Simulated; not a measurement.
Trend from Rf2+ to Hs2+: ionisation energy by Delta-SCF between NIST ground configurations, and size. All-electron calculation, Dirac Kohn-Sham, BLYP, spin-unpolarised, spherical densities, point nucleus; open shells fill j = l - 1/2 first. Program: a radial shooting solver on a logarithmic mesh with Libxc functionals.

species      configuration  IE (eV)  NIST (eV)       kind   -e(HOMO) (eV)  r at 0.001 e/bohr^3 (bohr)
Rf2+         [Rn] 5f14 7s2   24.201      23.84     theory  20.324 (7s1/2)                        4.25
Db2+     [Rn] 5f14 6d2 7s1   24.485         23     theory  19.179 (6d3/2)                        4.10
Sg2+     [Rn] 5f14 6d3 7s1   25.615       25.8  semi-emp.  20.643 (6d3/2)                        4.07
Bh2+     [Rn] 5f14 6d4 7s1   26.708       26.7  semi-emp.  22.080 (6d3/2)                        4.03
Hs2+     [Rn] 5f14 6d5 7s1   26.836       29.3  semi-emp.  21.533 (6d5/2)                        3.99

Reference values: NIST Atomic Spectra Database (exp. = measured, semi-emp. = semi-empirical, theory = theoretical value adopted there). Spin polarisation and multiplet splitting are left out, so open shells lie too high by an amount that depends on their filling.

Beside tabulated values, note that spin-unpolarised runs miss the spin-polarisation part of the exchange energy of open shells.

Timing: 10 timed runs behind this took 0.21 to 0.23 s of wall time each (median 0.22 s), on one thread (processor not recorded).
